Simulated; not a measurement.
All-electron atom: Db+ in [Rn] 5f14 6d1 7s2 7p1 (not the ground configuration).

Calculated with a radial shooting solver on a logarithmic mesh with Libxc functionals: scalar-relativistic Kohn-Sham, r2SCAN, spin-unpolarised, spherical densities, finite nucleus; meta-GGA in the generalised Kohn-Sham scheme; Fermi nuclear charge, rms radius 5.96 fm (estimated from 0.836 A^(1/3) + 0.57 fm).

Energy parts (Ry):
total: -78905.3763
kinetic: 99323.2621
electron-nucleus: -205632.7074
Hartree: 28609.6045
exchange-correlation: -1205.5355

Orbitals (lengths in bohr, moments of r in powers of bohr; r(max) is where P^2 peaks):
orbital  occ.  eigenvalue (Ry)   <1/r>      <r>    r(max)
1s          2        -11892.65   159.7  0.01105  0.006211
2s          2        -2350.949   37.75  0.04633   0.03878
2p          6        -1842.496   28.73  0.04520   0.03475
3s          2        -619.9442   13.68   0.1202    0.1111
3p          6        -482.4552   11.21   0.1278    0.1175
3d         10        -386.8948   10.19   0.1173   0.09694
4s          2        -171.3595   5.989   0.2571    0.2463
4p          6        -126.6281   5.047   0.2832    0.2700
4d         10        -90.03135   4.535   0.2925    0.2725
4f         14        -54.30088   4.185   0.2806    0.2319
5s          2        -41.84907   2.786   0.5173    0.4975
5p          6        -27.38761   2.337   0.5905    0.5610
5d         10        -14.50945   1.979   0.6752    0.6209
6s          2         -7.20684   1.208    1.111     1.024
6p          6         -3.68453  0.9293    1.397     1.245
5f         14         -2.69176   1.470   0.8938    0.7204
7s          2         -1.12649  0.4408    2.856     2.517
6d          1         -0.96017  0.5859    2.186     1.731
7p          1         -0.57187  0.3219    3.857     3.382

The highest occupied level is 7p at -7.781 eV. Summed over all electrons, <r^2> = 81.17 bohr^2, which gives a Langevin (diamagnetic) susceptibility term of -64.3 x 10^-6 cm^3/mol.

Timing: the run behind this took 0.22 s (wall time) on one thread (processor not recorded).
